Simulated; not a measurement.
Compare A (`[CH3][Ge]([SH])([Cl])[Cl]`) with its isomer B (`[SH][GeH2][CH](Cl)Cl`).

Calculated with an electronic-structure code (gas phase, PBE0-D4/def2-TZVP geometries, no zero-point term in ΔE). CBS: MP2 limit from def2 TZ/QZ plus the TZ coupled-cluster correction, frozen cores. DFT in def2-TZVPP. For Ge outer-core shells are correlated without core-valence functions, which leaves a few kJ/mol of doubt a bond. Scalar relativity is left out up to krypton. Each species was taken in one conformer, which may not be the lowest.

A:

```xyz
9

C     0.7898    0.2652   -0.9971
Ge   -0.2804    0.2453    0.6110
S    -0.6581   -1.7403    1.4925
Cl    0.7072    1.3459    2.1615
Cl   -2.1490    1.2236    0.1896
H     1.7544   -0.1973   -0.7889
H     0.2744   -0.2911   -1.7805
H     0.9317    1.2979   -1.3153
H    -1.3701   -2.1493    0.4273
```

B:

Z-matrix (Å, degrees):
```
Ge
C 1 1.987
S 1 2.205 2 109.3
H 1 1.537 2 106.9 3 -121.3
H 1 1.533 2 109.1 3 116.7
Cl 2 1.766 1 111.0 3 -63.1
Cl 2 1.775 1 109.3 3 60.7
H 2 1.088 1 111.3 3 177.9
H 3 1.344 1 93.5 2 -63.6
```

Task: Which isomer does CCSD(T)/CBS put lower? Give the gap. (An estimate is asked.)

Result: Computed: A, by 309.7 kJ/mol.

Task: Give E(B) − E(A) in kJ/mol with B2PLYP, CCSD/def2-TZVPP, PBE-D4, HF/def2-TZVPP, MP2/def2-TZVPP, CCSD(T)/def2-TZVPP, ωB97M-V. (Estimate.)

Result: Computed: B2PLYP 318.0, CCSD/def2-TZVPP 318.4, PBE-D4 301.3, HF/def2-TZVPP 340.8, MP2/def2-TZVPP 322.1, CCSD(T)/def2-TZVPP 314.3, ωB97M-V 314.2. None reverses the order clearly.

Largest T1 diagnostic: 0.011.

In def2-TZVPP, CCSD(T) changes the Hartree–Fock value by −26.5 kJ/mol (the triples alone add −4.1 kJ/mol) and MP2 changes it by −18.7 kJ/mol. From PBE to PBE0 (25 % exact exchange), in def2-TZVPP and without D4, E(B) − E(A) moves by +11.4 kJ/mol.

Wall times of runs on species here (9 atoms): PBE-D4/def2-TZVPP single point (2 runs), 1.6 to 3.7 s each; PBE0-D4/def2-TZVPP single point (2 runs), 2.6 to 6 s each; B97M-V/def2-TZVPP single point, 4.7 s; PBE0-D4/def2-TZVP relaxation (2 runs), 27 to 60 s each; PBE0-D4/def2-TZVP vibrational analysis, 1.7 min; CCSD(T)/def2-TZVPP single point (2 runs), 58 s to 5.6 min each. They ran on 4 threads of Arm Neoverse V1 or Intel Xeon 6975P-C. The hosts were shared, so the times are rough. The program was a development build.
